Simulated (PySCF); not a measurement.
Isomers of C2H2ClF. Gas-phase values, no solvent. Strings in code marks are SMILES.

The T1 excitation (TDA) from two functionals at the same geometries (PBE0-D4/def2-TZVP), both in PySCF: PBE-D3(BJ)/def2-TZVP and PBE0-D4/def2-TZVP. Excitations are Tamm–Dancoff values on a coarser integration grid. The basis has no diffuse functions, so Rydberg states are missing or too high.

```
species     PBE-D3(BJ)/def2-TZVP (eV)  PBE0-D4/def2-TZVP (eV)
----------  -------------------------  ----------------------
`C=C(F)Cl`                       4.41                    4.32
`F/C=C/Cl`                       4.15                    4.11
`F/C=C\Cl`                       4.30                    4.24
```

Over these rows, drawn at random from the members with no instability flagged (it was tested for open shells, ions and some series alone), PBE minus PBE0-D4: mean +0.06 eV, from +0.04 eV to +0.09 eV.
